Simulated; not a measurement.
The gradient vanishes at this geometry of W(O)2F (point group Cs).

```xyz
4

W      0.0847     0.0082    -0.0629
O      1.6898    -0.2991    -0.5209
O     -0.5955    -0.7766     1.5879
F     -1.1790     1.0675    -1.0041
```
Charge 0, spin multiplicity 4.

**Question.** Minimum or saddle, according to B3LYP (VWN5)/def2-TZVP with def2 ECPs, unrestricted?

**Answer.** Minimum. Modes (cm⁻¹): 127, 157, 160, 588, 648, 1024. At this level the state lies 71.1 kcal/mol above the end found at multiplicity 2. At this point <S²> = 3.76. Spin–orbit coupling is left out, which matters for heavy atoms.
